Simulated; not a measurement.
Species: Pd+. Configuration: [Kr] 4d8.5 5d0.5 (fractional occupations, a model configuration).

Calculated with a radial shooting solver on a logarithmic mesh with Libxc functionals: scalar-relativistic Kohn-Sham, PBE, spin-polarised, spherical densities, finite nucleus; open shells are filled with parallel spins first (spin-orbit coupling, left out, can overturn this in heavy ions); Fermi nuclear charge, rms radius 4.5318 fm.

Energy parts (eV):
| part | energy |
|---|---|
| total | -137287.569 |
| kinetic | 142397.187 |
| electron-nucleus | -331064.148 |
| Hartree | 55281.611 |
| exchange-correlation | -3902.219 |

Orbitals (lengths in bohr, moments of r in powers of bohr; r(90%) holds 90 % of the orbital's charge):
orbital  occ.  eigenvalue (eV)  r(90%)
1s up       1        -24180.97  0.0571
1s down     1        -24180.97  0.0571
2s up       1        -3544.083   0.214
2s down     1        -3543.829   0.214
2p up       3        -3179.114   0.196
2p down     3        -3178.922   0.196
3s up       1        -651.9105   0.559
3s down     1        -651.7856   0.559
3p up       3        -531.9497   0.570
3p down     3        -531.8062   0.570
3d up       5        -341.4361   0.567
3d down     5        -341.2089   0.567
4s up       1        -101.4872    1.37
4s down     1        -100.4376    1.37
4p up       3         -67.2230    1.54
4p down     3         -66.1295    1.53
4d up       5         -18.9298    2.25
4d down   3.5         -17.8656    2.27
5s up       0         -13.5786    4.06
5s down     0         -12.9755    4.10
5p up       0          -8.2342    5.44
5p down     0          -7.7040    5.31
5d up     0.5          -3.5251    9.65

The highest occupied level is 5d up at -3.525 eV. The configuration is held as typed, so some empty levels lie below it. The electron density at the nucleus is 1.36e+05 e/bohr^3 (large components only).

Run on one thread of a shared host, so times are rough (Arm Neoverse N1): 0.34 s of CPU time, 0.34 s wall, 20 iterations on 2314 mesh points.
